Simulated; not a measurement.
Problem. Species: the lawrencium ion Lr46+. Configuration: [Kr] 4d10 4f11 (the NIST ground configuration). Calculated with a radial shooting solver on a logarithmic mesh with Libxc functionals: non-relativistic Kohn-Sham, LDA (Slater exchange, Perdew-Wang correlation), spin-unpolarised, spherical densities, point nucleus; relativity is left out, which matters for an element this heavy. Some entries of the table are withheld. Estimate them.

orbital,occ.,eigenvalue (hartree),<1/r> (bohr^-1),<r> (bohr)
1s,2,-4733.503,102.4,0.01467
2s,2,-895.5449,24.41,(1)
2p,6,-872.0372,24.47,0.05147
3s,2,-282.3086,9.754,0.1503
3p,6,-270.5824,9.727,0.1420
3d,10,-248.6849,9.687,0.1224
4s,2,-119.1271,4.662,0.3063
4p,6,-113.4847,4.605,(2)
4d,10,-102.9924,4.493,0.2924
4f,11,-88.63781,4.324,0.2678
5s,0,-65.39296,2.623,0.5387
5p,0,-62.70210,2.579,(3)

Solution. 
(1) 2s <r> (bohr): 0.06113
(2) 4p <r> (bohr): 0.3027
(3) 5p <r> (bohr): 0.5421

Cost: the calculation behind this took 0.08 s (wall time) on one thread (processor not recorded).
